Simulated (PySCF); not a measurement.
H₂GaI, singlet, at a GFN2-xTB geometry (such geometries of metal compounds can be far from the true shape) (core potentials on I).

Input for PySCF:
```python
from pyscf import gto, scf, dft, solvent

mol = gto.M(
    atom='''
Ga   -0.81342285   -1.26249753    0.20282962
H    -0.36640752   -2.28285017    1.28436501
H    -2.07074385   -1.49980429   -0.67665344
I     0.52175962    0.80981279   -0.13010245
''',
    basis='def2-svp',
    ecp={'I': 'def2-svp'},
    verbose=4,
)

mf = dft.RKS(mol)
mf.xc = 'b3lyp'
mf = mf.PCM()
mf.with_solvent.method = 'IEF-PCM'
mf.with_solvent.eps = 4.7113
mf.with_solvent.lebedev_order = 11
mf.kernel()
mf.analyze()
```

Question: What nuclear repulsion energy does B3LYP/def2-SVP, IEF-PCM(chloroform) (PySCF) give?

Answer: 193.7183 Eh

Question: What dipole moment does B3LYP/def2-SVP, IEF-PCM(chloroform) give?

Answer: 1.63 D

Question: What is the computed HOMO-LUMO gap (B3LYP/def2-SVP, IEF-PCM(chloroform))?

Answer: 5.31 eV

Question: Give the HOMO energy at the level B3LYP/def2-SVP, IEF-PCM(chloroform).

Answer: -7.13 eV

Question: Give the total energy at the level B3LYP/def2-SVP, IEF-PCM(chloroform).

Answer: -2223.6911 Eh

Question: Estimate the number of basis functions that B3LYP/def2-SVP, IEF-PCM(chloroform) returns for this input.

Answer: 68
